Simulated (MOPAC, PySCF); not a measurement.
1,12-(CN)2-para-carborane, neutral singlet in the gas phase. The geometry has D5d symmetry (within 0.05 Å) and had no frequency check at the DFT level, so a distortion to lower symmetry isn't ruled out.

Cartesian coordinates (Å):
```xyz
26

C     -0.7301     1.1757     0.6620
B      0.5424     1.5466    -0.4211
B     -0.5424    -1.5466     0.4211
B      1.0192    -0.9046     1.0035
B     -1.0192     0.9046    -1.0034
B      0.8644     0.8406     1.1876
B     -0.4986    -0.2377     1.5997
C      0.7301    -1.1757    -0.6620
B     -0.8644    -0.8406    -1.1876
B      0.4986     0.2378    -1.5997
B      1.6626     0.1982    -0.2456
B     -1.6626    -0.1981     0.2456
C     -1.4163     2.2811     1.2840
N     -1.9663     3.1674     1.7826
H      0.8307     2.6851    -0.6357
H     -0.8307    -2.6850     0.6357
H      1.7650    -1.6180     1.6034
H     -1.7651     1.6181    -1.6033
H      1.3656     1.5117     2.0383
H     -0.8997    -0.2808     2.7232
C      1.4162    -2.2812    -1.2840
N      1.9661    -3.1676    -1.7824
H     -1.3656    -1.5117    -2.0383
H      0.8998     0.2808    -2.7233
H      2.8345     0.2150    -0.4726
H     -2.8345    -0.2150     0.4726
```
Charge 0, multiplicity 1.

All levels are single points at this geometry (PBE0-D3(BJ)/def2-SVP); Pople sets use spherical d functions. Orbital energies aren't observables, and empty levels follow the basis.

```
level                               HOMO (eV)  LUMO (eV)  gap (eV)  dipole (D)  vertical IE, Delta-SCF (eV)
----------------------------------  ---------  ---------  --------  ----------  ---------------------------
CAM-B3LYP-D3(BJ)/def2-SVP in PySCF     -11.19      -0.66     10.53        0.00                        11.91
PBE-D3(BJ)/def2-SVP in PySCF            -8.59      -2.65      5.94        0.00                            –
PBE0-D3(BJ)/def2-SVP in PySCF           -9.91      -1.83      8.09        0.00                        11.55
B3LYP/6-31G* in PySCF                   -9.44      -1.78      7.66        0.00                        11.26
HF/6-31G* in PySCF                     -12.15       1.88     14.03        0.00                        10.95
AM1 in MOPAC                           -10.75      -0.72     10.04        0.00                            –
PM3 in MOPAC                           -12.90      -1.90     11.00        0.00                            –
PM6 in MOPAC                           -11.24      -2.22      9.03        0.00                            –
PM7 in MOPAC                           -11.80      -3.28      8.52        0.00                            –
```
